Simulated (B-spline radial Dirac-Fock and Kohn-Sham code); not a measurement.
**EELS cross sections of the Np M4 edge**

System: the free neptunium atom, 1s2 2s2 2p6 3s2 3p6 3d10 4s2 4p6 4d10 4f14 5s2 5p6 5d10 5f4 6s2 6p6 6d1 7s2. Model: the first Born approximation with generalised oscillator strengths from a Dirac-Hartree-Slater potential (longitudinal and transverse terms; continuum final states only, so no white lines or fine structure). Program: a B-spline atomic structure program. The edge is taken at 3849.0 eV (tabulated value).

Input file task.json (cfg lists n, l and occupation; rrms is the nuclear radius in fm):

```json
{"items": [{
  "Z": 93,
  "q": 0,
  "cfg": [[1, 0, 2], [2, 0, 2], [2, 1, 6], [3, 0, 2], [3, 1, 6], [3, 2, 10], [4, 0, 2], [4, 1, 6], [4, 2, 10], [4, 3, 14], [5, 0, 2], [5, 1, 6], [5, 2, 10], [5, 3, 4], [6, 0, 2], [6, 1, 6], [6, 2, 1], [7, 0, 2]],
  "A": 237,
  "rrms": 5.7436,
  "do": "eels",
  "beams": [[60, 5], [80, 5], [80, 10], [80, 20], [80, 50], [80, 100], [100, 5], [100, 10], [100, 20], [120, 50], [120, 100], [200, 50], [300, 20], [300, 50]],
  "edges": {"M4": 3849.0}
}]}
```

Run with: `python xray2_run.py task.json out`

Edge shape dσ/dE in barn per eV:

```tsv
E − edge (eV)	120 kV, 100 mrad	300 kV, 20 mrad	300 kV, 50 mrad
1	0.138	0.0491	0.0890
3	0.243	0.0943	0.162
6	0.434	0.176	0.294
10	0.660	0.273	0.452
15	0.809	0.337	0.555
20	0.861	0.359	0.591
30	0.896	0.374	0.616
40	0.913	0.381	0.628
50	0.910	0.379	0.625
65	0.890	0.369	0.611
80	0.875	0.361	0.600
100	0.859	0.353	0.589
125	0.836	0.342	0.572
150	0.817	0.332	0.559
200	0.781	0.315	0.534
250	0.749	0.299	0.511
300	0.719	0.284	0.489
```

For the first setting the maximum lies 40 eV above the edge, a delayed edge: the centrifugal barrier keeps slow electrons of high angular momentum away from the core. The intensity 300 eV above the edge is 79 % of the maximum.

Values without a named source are computed, but for edge energies of neutral atoms, which are taken from tables.
